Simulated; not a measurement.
Vertical ionisation energy (eV) of eight boron compounds: PBE beside PBE0, computed with an electronic-structure code for isolated molecules in the bases named; differences from unrounded values. The eight are the first of their class met in an unordered collection, after screening for sound electronic states; none was chosen by its value. Functionals give these values as differences of separate SCF runs (ΔSCF), EOM-CCSD as a root; each molecule has one DFT geometry for both levels.

| molecule | basis | PBE0 | PBE | difference |
|---|---|---|---|---|
| C₂H₈BP, SMILES CB(C)P | def2-SVPD | 9.16 | 9.05 | -0.11 |
| C2H7BO, SMILES BOCC | def2-SVPD | 10.91 | 10.48 | -0.43 |
| B(Cl)(OMe)(NH2) (CH₅BClNO), SMILES ClB(N)OC | def2-SVPD | 10.35 | 9.97 | -0.38 |
| B(CCH)3 (C6H3B), SMILES C(B(C#C)C#C)#C | def2-SVPD | 9.89 | 9.47 | -0.43 |
| B(H)(Me)2(PH3) (C₂H₁₀BP), SMILES B(C)C.P (of its parts, which are bonded in the computed structure), neutral, multiplicity 1 | def2-SVPD | 9.85 | 9.55 | -0.30 |
| C2H6BFS, SMILES CSB(C)F | def2-SVPD | 9.69 | 9.58 | -0.10 |
| B(H)(NCO)(OMe) (C₂H₄BNO₂), SMILES COBN=C=O | def2-SVPD | 10.76 | 10.29 | -0.47 |
| B(Cl)(Me)(SMe) (C2H6BClS), SMILES CSB(C)Cl | def2-SVPD | 9.58 | 9.41 | -0.17 |

PBE lies below PBE0 in 8 and above it in 0 of the eight; the mean signed difference is -0.30 and the largest -0.47 eV.
